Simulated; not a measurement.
Question: All-electron atom: Ra39+ in [Kr] 4d10 4f3. All-electron calculation, Dirac Kohn-Sham, exchange-only PBE, spin-unpolarised, spherical densities, finite nucleus; open shells fill j = l - 1/2 first; Fermi nuclear charge, rms radius 5.7211 fm. Program: a radial shooting solver on a logarithmic mesh with Libxc functionals.

Spin-orbit splittings of the eigenvalues, e(l+1/2) - e(l-1/2), with zeta = 2 splitting/(2l+1) and mean radii in bohr:

| shell | occ. | splitting (eV) | zeta (eV) | <r> j=l-1/2 | <r> j=l+1/2 |
|---|---|---|---|---|---|
| 2p | 6 | 3075 | 2050 | 0.04921 | 0.05890 |
| 3p | 6 | 707.5 | 471.7 | 0.1474 | 0.1644 |
| 3d | 10 | 146.9 | 58.75 | 0.1422 | 0.1473 |
| 4p | 6 | 207.8 | 138.6 | 0.3240 | 0.3524 |
| 4d | 10 | ? | ? | 0.3430 | 0.3510 |
| 4f | 3 | 12.00 | 3.429 | 0.3244 | 0.3279 |

Estimate the 4d splitting.

Answer: 41.63 eV (zeta = 16.65 eV).

The calculation behind this took 0.1 s of wall time on one thread (processor not recorded).
